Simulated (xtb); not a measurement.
The xtb input:
```
$ xtb mol.xyz --gfn 2 --chrg -1 --etemp 5000 --json

# file mol.xyz
10

C      0.04979000    -0.68414400     0.00000000
C      1.52274800    -0.28696800     0.00000000
C     -0.84283900     0.54112100     0.00000000
H     -0.17910800    -1.29391700     0.87920100
H     -0.17910800    -1.29391700    -0.87920100
Cl    -2.57564900     0.09794300     0.00000000
H      1.77204300     0.30590400    -0.88473000
H      1.77204300     0.30590400     0.88473000
H     -0.66995800     1.15403600     0.88646000
H     -0.66995800     1.15403600    -0.88646000
```

Task: What does this run give for the total energy (a free energy at this electronic temperature), partial charges in atom order, HOMO-LUMO gap?

Result: 
The total energy (a free energy at this electronic temperature) is -14.138038 Ha and the partial charges in atom order is C1 -0.02, C2 -0.29, C3 0.05, H4 -0.03, H5 -0.03, Cl6 -0.40, H7 -0.13, H8 -0.13, H9 -0.01, H10 -0.01. The HOMO-LUMO gap comes out as 2.28 eV.
